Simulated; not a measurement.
Interaction energy ladder

The pair of C$_{3}$H$_{6}$O$_{2}$ (SMILES COC(C)=O, atoms 1–11) and GeF$_{4}$ (SMILES F[Ge](F)(F)F, atoms 12–16), both closed shells, in one local arrangement (a lower one may exist), relaxed at PBE0-D4/def2-TZVP:

```xyz
16
angstrom
C 1.8445 -0.1283 -1.8368
O 0.4217 -0.3152 -1.8296
C -0.1870 -0.1613 -0.6814
C -1.6550 -0.3686 -0.7360
O 0.4562 0.1297 0.3229
H 2.0903 0.8854 -1.5228
H 2.3190 -0.8406 -1.1628
H 2.1511 -0.3019 -2.8643
H -1.9783 -0.6112 -1.7445
H -2.1468 0.5386 -0.3808
H -1.9171 -1.1711 -0.0440
F -1.1597 1.6706 1.5716
Ge -0.2064 0.4403 2.3050
F -0.7202 0.6976 3.9273
F -0.7767 -1.1751 2.1446
F 1.4644 0.7111 2.5318
```

Basis: def2-TZVPPD, with def2-QZVPPD for the basis limit; cores frozen in the correlated methods. Filled d shells of the heavier atoms are correlated. The def2 sets are not built for correlating such inner shells, so the correlated values are less sure here. B3LYP uses VWN-RPA correlation. Extrapolation: Hartree–Fock as exp(−7.88 √X), correlation as X^−2.97. Interaction energies count from these two fragments, frozen as in the pair, with the counterpoise correction; negative means bound.

(1) What is the interaction energy by CCSD(T) at an estimated basis limit (MP2 extrapolated from triple and quadruple zeta, plus CCSD(T) − MP2 in triple zeta)? (To be estimated.)

(2) Which atoms make the shortest contact between the fragments?

T1 diagnostic: at most 0.015.

Answers

(1) By the calculation: -28.01 kcal/mol. Hartree–Fock alone gives -26.26 kcal/mol at the basis limit. It counts from the two fragments frozen as in the pair.

The same quantity by other methods in triple zeta, and each one's difference from that estimate:
```tsv
method	E_int (kcal/mol)	difference
PBE-D4	-23.78	4.23
revPBE-D4	-21.91	6.11
BLYP-D4	-22.35	5.67
r2SCAN-D4	-28.65	-0.64
B97M-V	-28.09	-0.08
PBE0-D4	-27.57	0.45
B3LYP-D4	-26.14	1.87
HSE06-D4	-27.35	0.66
wB97X-V	-28.04	-0.03
wB97M-V	-28.40	-0.39
B2PLYP	-23.44	4.58
HF	-26.21	1.80
MP2	-24.34	3.67
CCSD	-25.62	2.39
CCSD(T)	-25.51	2.50
```
Differences are method less estimate.

(2) O5 and Ge13, 2.11 Å apart.

Energy to bend the free fragments (PBE0-D4 minima) into their shapes in the pair, CCSD(T)/def2-TZVPPD: C$_{3}$H$_{6}$O$_{2}$ 1.47 kcal/mol; GeF$_{4}$ 14.55 kcal/mol. This must be added to the interaction energy to get the binding energy from relaxed fragments.

Basis-set superposition shift (counterpoise-corrected less uncorrected): CCSD(T) 3.93; MP2 3.92; HF 0.56; PBE0-D4 0.56; wB97M-V 0.50 kcal/mol.

For scale, one of the runs: CCSD(T)/def2-TZVPPD, 507 basis functions, launched by `dft run in.yaml --threads 11 --pin off --events-out ev --progress --plain --max-ram 110592MiB --backend cuda --devices 0, --max-vram 75GiB`. The run took 45 s on 11 CPU threads and one NVIDIA H100 (shared host), with 1.4 GiB of host memory at its peak.
